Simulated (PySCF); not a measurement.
Finite-field polarisability of V (vanadium, neutral)

[Ar] 3d3 4s2, high-spin 4F determinant. Computed with PySCF 2.14 in ANO-RCC-VDZP, with the spin-free X2C one-electron Hamiltonian (Gaussian nucleus). Frozen: [Ar]. Energy changes in a uniform field (μhartree):

```csv
axis,F (au),HF,MP2,CCSD,CCSD(T)
x,0.0015,-99.306,-68.587,-82.897,-82.825
x,0.003,-396.770,-278.372,-331.627,-331.264
y,0.0015,-99.306,-68.587,-82.897,-82.825
y,0.003,-396.770,-278.372,-331.627,-331.264
z,0.0015,-99.306,-68.587,-82.897,-82.825
z,0.003,-396.770,-278.372,-331.627,-331.264
```

(1) Derive α along x at CCSD(T) from the two fields.

(2) And the mean polarisability at each level?

The basis has no added diffuse functions, which lowers α.

## Answers

(1) With ΔE = −αF²/2 − γF⁴/24, α = −(16 ΔE(F) − ΔE(2F))/(6F²) = 73.62 bohr³.

(2) HF 88.31, MP2 60.67, CCSD 73.68, CCSD(T) 73.62 bohr³. Reference: 87 ± 10 bohr³ (recommended; Schwerdtfeger and Nagle, table of static dipole polarizabilities (2023 update)).
